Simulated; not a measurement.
Reactions of CH₄AlFSe (`C[Se][AlH][F]`).

Isolated molecules relaxed with PBE0-D4/def2-TZVP; ΔE leaves out vibrations. CCSD(T)/CBS adds triple-zeta CCSD(T) − MP2 to the extrapolated MP2 energy (def2 sets, frozen cores). def2 core potentials past Kr. For In, Se outer-core shells are correlated without core-valence functions, which leaves a few kJ/mol of doubt a bond. Scalar relativity is left out up to krypton. Each species was taken in one conformer, which may not be the lowest.

Q: Order these by ΔE at CCSD(T)/CBS, lowest first. (An estimate is asked.)
A. `C[Se][AlH][F]` + `BC1[SiH2][SiH2]1` → `CBC1[SiH2][SiH2]1` + `[F][AlH][SeH]`
B. `C[Se][AlH][F]` + `[SiH3]S` → `[F][AlH][S][SiH3]` + `C[SeH]`
C. `C[Se][AlH][F]` + `CC(C)N` → `CC(C)[NH][AlH][F]` + `C[SeH]`
D. `C[Se][AlH][F]` + `C#CB(C)F` → `C[Se]B(C)F` + `C#[C][AlH][F]`
E. `C[Se][AlH][F]` + `C=[CH][InH][Cl]` → `C[Se][InH][Cl]` + `C=[CH][AlH][F]`

A: A (-59.4 kJ/mol), E (-15.0 kJ/mol), B (-4.1 kJ/mol), C (+22.9 kJ/mol), D (+31.1 kJ/mol).

Largest T1 diagnostic: 0.014, for `BC1[SiH2][SiH2]1`.

Wall times of runs on species here: PBE0-D4/def2-TZVP vibrational analysis (13 runs), 28 s to 5.4 min each. They ran on 2 to 4 threads of various AMD EPYC and Arm Neoverse processors (where recorded). Some shared hosts; development build.
